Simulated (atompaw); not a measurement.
tungsten: PAW (atompaw) pseudisation with PBE, scalar-relativistic reference atom.

atompaw 4.2.0.5 input, output lines left out:

```
W 74
GGA-PBE scalarrelativistic loggrid 2001 logderivrange -6 5 276
6 6 5 4 0 0
6 0 1
6 1 0
5 2 4
0 0 0
c
c
c
c
c
v
c
c
c
v
v
c
c
v
c
3
2.25 1.95 1.70 1.60
y
-0.25
n
n
y
0.15
n
y
0.05
y
2.8
n
custom polynom2 7 10 vanderbiltortho besselshape
4 1 troulliermartins
2.25
2.25
2.25
2.25
1.65
2.25
2.20
2.25
```

All-electron outer shells of the reference configuration (PBE, scalar-relativistic, ld1.x):

```tsv
shell	level (eV)	outermost node (bohr)	outermost maximum (bohr)
5p	-50.72	0.57	1.09
4f	-40.69	–	0.43
6s	-12.18	1.28	2.58
5d	-11.73	0.63	1.49
6p	-6.81	1.52	3.35
```

(1) Estimate the cutoffs (Ry, on a coarse ladder) from which the occupation-weighted sum of valence levels, in a spherical-Bessel basis at the reference potential, stays within 10 and 1 mRy of its value at 400 Ry.

(2) Does the potential have ghost states?

(3) Is the overlap operator S = 1 + Σ q|β⟩⟨β| positive definite (Bessel basis up to 400 Ry)?

Answers

(1) 25 Ry and 80 Ry.

(2) Ghost state, extra bound levels that the all-electron valence spectrum of the same l lacks: s at -117.1 eV. A true bound ghost makes a file unfit for plane-wave use.

(3) Barely: its lowest eigenvalue is 0.026 (d channel).

Run time: the atompaw run behind this took 24 s of wall time on one thread (processor not recorded).
